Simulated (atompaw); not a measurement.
## Logarithmic derivatives: Rb, PAW (atompaw)

```
Element                 : Rb
Generator               : atompaw 4.2.0.5
Type                    : PAW
Functional              : PBE
Relativity              : scalar-relativistic
Frozen core             : [Ar] 3d10
Valence charge          : 9
Reference configuration : 4s2 4p6 4d0 5s0 5p1
Partial waves           : 4s (bound): rc 1.70 bohr; 5s (bound, empty): rc 2.15 bohr; 4p (bound): rc 2.20 bohr; 5p (bound): rc 3.00 bohr; 4d (bound, empty): rc 3.00 bohr; 4d channel at 4.6 Ry: rc 3.00 bohr
Local potential         : ultrasoft scheme with l = 3 at -0.5 Ry, radius 2.85 bohr
Core correction         : smooth core density matched at 2.45 bohr
Augmentation charge     : gaussian compensation charge, radius 2.50 bohr; PAW radius 3.00 bohr; waves and projectors: custom rrkj vanderbiltortho
```

The phase is arctan(r·u′/u) with u = r·R(r), unwrapped; energies in Ry, scanned from -4 to 5 Ry. A pole is an energy at which the radial function vanishes at the test radius. The pseudo phase is shifted by a multiple of π to meet the all-electron one at the reference energy, and phase errors are pseudo minus all-electron; the curves can meet again beyond the range given. Levels narrower than the energy grid can be missing from the lists of poles.

```json
{"channel": "s", "radius (bohr)": "3.02", "reference energy (Ry)": "-0.21", "poles, all-electron": "-2.37, 2.68", "poles, pseudo": "-2.37, 2.37", "unbroken range about the reference energy with phases within 0.05 rad": "below 2.8", "phase error 1 Ry above the reference energy (rad)": "-0.015"}
{"channel": "p", "radius (bohr)": "3.02", "reference energy (Ry)": "-0.10", "poles, all-electron": "-1.08, 3.70", "poles, pseudo": "-1.08", "unbroken range about the reference energy with phases within 0.05 rad": "below 0.9", "phase error 1 Ry above the reference energy (rad)": "+0.052"}
{"channel": "d", "radius (bohr)": "3.02", "reference energy (Ry)": "-0.05", "poles, all-electron": "0.91", "poles, pseudo": "0.87", "unbroken range about the reference energy with phases within 0.05 rad": "below 1.9", "phase error 1 Ry above the reference energy (rad)": "-0.013"}
```

Phases in the d channel:

| E (Ry) | all-electron | pseudo |
| --- | --- | --- |
| -4.00 | 1.403 | 1.405 |
| -3.52 | 1.392 | 1.393 |
| -3.04 | 1.378 | 1.379 |
| -2.56 | 1.359 | 1.360 |
| -2.08 | 1.334 | 1.335 |
| -1.60 | 1.298 | 1.298 |
| -1.12 | 1.236 | 1.235 |
| -0.64 | 1.102 | 1.101 |
| -0.16 | 0.567 | 0.566 |
| 0.32 | -1.133 | -1.139 |
| 0.80 | -1.530 | -1.542 |
| 1.28 | -1.675 | -1.694 |
| 1.76 | -1.797 | -1.836 |
| 2.24 | -1.995 | -2.096 |
| 2.72 | -2.637 | -2.998 |
| 3.20 | -4.002 | -4.126 |
| 3.68 | -4.416 | -4.436 |
| 4.16 | -4.556 | -4.559 |
| 4.64 | -4.629 | -4.629 |

Run time: the atompaw run behind this took 7.3 s (wall time) on one thread (processor not recorded).
